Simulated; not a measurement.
Ca+, configuration [Ne] 3p6 4s1 4p2 (not the ground configuration). All-electron calculation, Dirac Kohn-Sham, LDA (Slater exchange, Perdew-Wang correlation), spin-unpolarised, spherical densities, finite nucleus; open shells fill j = l - 1/2 first; Fermi nuclear charge, rms radius 3.4776 fm. Program: a radial shooting solver on a logarithmic mesh with Libxc functionals.

Normalised radial functions P(r) = r R(r) (large component), r in bohr:

```
   r/bohr * 2s1/2, o 2p3/2, + 3p3/2 (the largest magnitude, 1.73, reaches the edge; | marks zero, & curves that meet)
 0.004307                             &  *
 0.004895                             &   *
 0.005608                             &   *
 0.006425                             &    *
 0.007303                             &    *
 0.008367                             &     *
 0.009585                             &     *
  0.01089                             &      *
  0.01248                             +o      *
   0.0143                             +o       *
  0.01625                             +o       *
  0.01862                             +o        *
  0.02133                             |&         *
  0.02425                             |+o         *
  0.02778                             |+o         *
  0.03182                             |+ o         *
  0.03617                             |+  o        *
  0.04144                             | + o        *
  0.04748                             | +   o      *
  0.05396                             | +    o    *
  0.06182                             |  +    o  *
  0.07083                             |   +    *o
   0.0805                             |   + *     o
  0.09223                             |  * +        o
   0.1057                             *     +         o
   0.1201                         *   |     +           o
   0.1376                    *        |      +            o
   0.1576                *            |       +              o
   0.1792           *                 |       +               o
   0.2053       *                     |       +                 o
   0.2352    *                        |       +                 o
   0.2673   *                         |      +                  o
   0.3062  *                          |    +                   o
   0.3508   *                         |  +                   o
   0.3987     *                       |+                   o
   0.4568        *                  + |                 o
   0.5233            *           +    |              o
   0.5948                *    +       |          o
   0.6815                  + *        |       o
   0.7807               +       *     |    o
   0.8874              +          *   |  o
    1.017             +             * | o
    1.165              +             *|o
    1.324               +             &
    1.517                  +          &
    1.738                    +        &
    1.975                       +     &
    2.263                         +   &
    2.592                          +  &
    2.946                            +&
    3.375                            +&
    3.867                             &
    4.395                             &
    5.035                             &
    5.769                             &
    6.557                             &
    7.512                             &
    8.606                             &
    9.782                             &
    11.21                             &
```

2s1/2: eigenvalue -443.39 eV, 1 radial node at r = 0.104 bohr, <r> = 0.365 bohr, 90 % of the charge inside 0.568 bohr. 2p3/2: eigenvalue -363.73 eV, 0 radial nodes, <r> = 0.329 bohr, 90 % of the charge inside 0.542 bohr. 3p3/2: eigenvalue -50.737 eV, 1 radial node at r = 0.418 bohr, <r> = 1.18 bohr, 90 % of the charge inside 1.79 bohr.

The run behind this took 0.11 s of wall time on one thread (processor not recorded).
